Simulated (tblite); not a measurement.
Parent: `[CH3:1][NH:2][SiH2:3][n:4]1[cH:5][n:6][cH:7][c:8]1[F:9]` with C1–N2–Si3–N4 -178°, N2–Si3–N4–C5 64°, C4H8FN3Si.

Computed geometry: GFN2-xTB, gas phase. One conformer each, not checked by frequencies here.

| coordinate of the parent | value |
| --- | --- |
| C1–N2 | 1.444 Å |
| N2–Si3 | 1.708 Å |
| Si3–N4 | 1.761 Å |
| N4–C5 | 1.363 Å |
| C5–N6 | 1.297 Å |
| N6–C7 | 1.365 Å |
| C7–C8 | 1.358 Å |
| C8–F9 | 1.336 Å |
| N4–C8 | 1.362 Å |
| C1–N2–Si3 | 123.7° |
| N2–Si3–N4 | 103.7° |
| Si3–N4–C5 | 128.4° |
| Si3–N4–C8 | 128.0° |
| C5–N4–C8 | 103.5° |
| N4–C5–N6 | 113.5° |
| C5–N6–C7 | 105.9° |
| N6–C7–C8 | 108.0° |
| C7–C8–F9 | 130.6° |
| N4–C8–C7 | 109.1° |
| N4–C8–F9 | 120.3° |

How does the shared frame change in `[CH3:1][NH:2][SiH2:3][SiH2:4][n:5]1[cH:6][n:7][cH:8][c:9]1[F:10]` with C1–N2–Si3–Si4 58°, N2–Si3–Si4–N5 175°, Si3–Si4–N5–C6 -114°, C4H10FN3Si2? Atoms pair as Si3 = Si4, N4 = N5, C5 = C6, N6 = N7, C7 = C8, C8 = C9, F9 = F10 (parent first).

| parent | relative | value in the relative | change |
| --- | --- | --- | --- |
| Si3–N4 | Si4–N5 | 1.771 Å | +0.010 |
| N4–C5 | N5–C6 | 1.362 Å | -0.001 |
| C5–N6 | C6–N7 | 1.298 Å | +0.001 |
| N6–C7 | N7–C8 | 1.366 Å | +0.001 |
| C7–C8 | C8–C9 | 1.357 Å | -0.001 |
| C8–F9 | C9–F10 | 1.340 Å | +0.004 |
| N4–C8 | N5–C9 | 1.363 Å | +0.001 |
| Si3–N4–C5 | Si4–N5–C6 | 131.1° | +2.7 |
| Si3–N4–C8 | Si4–N5–C9 | 125.4° | -2.6 |
| C5–N4–C8 | C6–N5–C9 | 103.4° | -0.1 |
| N4–C5–N6 | N5–C6–N7 | 113.5° | 0.0 |
| C5–N6–C7 | C6–N7–C8 | 106.0° | +0.1 |
| N6–C7–C8 | N7–C8–C9 | 107.8° | -0.2 |
| C7–C8–F9 | C8–C9–F10 | 131.4° | +0.8 |
| N4–C8–C7 | N5–C9–C8 | 109.3° | +0.2 |
| N4–C8–F9 | N5–C9–F10 | 119.3° | -1.0 |

Of the parent's bonds, Si3–N4 changes most (+0.010 Å). Bonds of the relative outside the shared frame: C1–N2 1.444, N2–Si3 1.721, Si3–Si4 2.314 Å. Point group C1 → C1.

Time and hardware: of two timed runs behind this (GFN2-xTB geometry optimisation; inputs of 17 to 20 atoms), the shorter took 1 s of wall time and the longer 1.1 s, on one thread of Arm Neoverse V1. The hosts were shared with other jobs, which can slow a run.
